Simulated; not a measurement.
C₈H₁₈MoO₄⁺, that is MoO2(OtBu)2 with one electron fewer. Charge 1, multiplicity 2. Geometry PBE-D4/def2-SVP.

```xyz
31

Mo    0.901    0.668    0.618
O     0.627    1.935    1.707
O     2.574    0.444    0.491
O     0.129    1.129   -1.060
C     0.458    1.363   -2.422
C     1.743    0.651   -2.821
C    -0.775    0.944   -3.251
C     0.620    2.930   -2.527
H     1.985    0.866   -3.880
H     2.604    0.975   -2.201
H     1.628   -0.448   -2.711
H    -0.929   -0.149   -3.148
H    -0.594    1.187   -4.315
H    -1.687    1.470   -2.911
H     1.480    3.251   -1.907
H    -0.302    3.438   -2.191
H     0.813    3.162   -3.593
O     0.113   -0.957    1.225
C    -0.649   -1.504    2.290
C    -1.450   -0.435    3.020
C    -1.511   -2.631    1.681
C     0.425   -2.162    3.247
H    -2.018   -0.888    3.855
H    -0.796    0.355    3.442
H    -2.175    0.045    2.330
H    -2.243   -2.188    0.975
H    -2.056   -3.148    2.494
H    -0.888   -3.368    1.140
H     1.078   -1.370    3.661
H     1.029   -2.906    2.696
H    -0.135   -2.658    4.064
```

In the def2 sets Mo takes a core potential; there is no spin–orbit coupling. No other spin state of charge 1 was run.

Estimate the α-spin orbital energies around the gap (eV) with PBE-D4/def2-SVP, PBE0-D4/def2-SVP.


```csv
orbital,PBE-D4/def2-SVP,PBE0-D4/def2-SVP
HOMO−5,-12.57,-14.11
HOMO−4,-11.84,-13.43
HOMO−3,-11.72,-13.38
HOMO−2,-11.59,-13.19
HOMO−1,-11.51,-13.11
HOMO,-11.39,-13.04
LUMO,-7.23,-6.65
LUMO+1,-7.01,-6.33
LUMO+2,-6.31,-5.56
LUMO+3,-5.12,-4.40
LUMO+4,-4.61,-3.89
LUMO+5,-4.00,-3.30
β HOMO,-11.28,-12.26
β LUMO,-11.01,-10.82
```

Wall-clock times with 31 atoms in the input: PBE-D4/def2-SVP single point, 19 s; PBE0-D4/def2-SVP single point, 27 s. They ran on 4 threads of Arm Neoverse V1. Launch command: `dft run in.yaml --threads 4 --pin off --events-out ev --progress --plain --max-ram 6963MiB`. The times give a sense of scale, and aren't a controlled comparison. The hosts were shared, so the times are rough. The program was a development build.
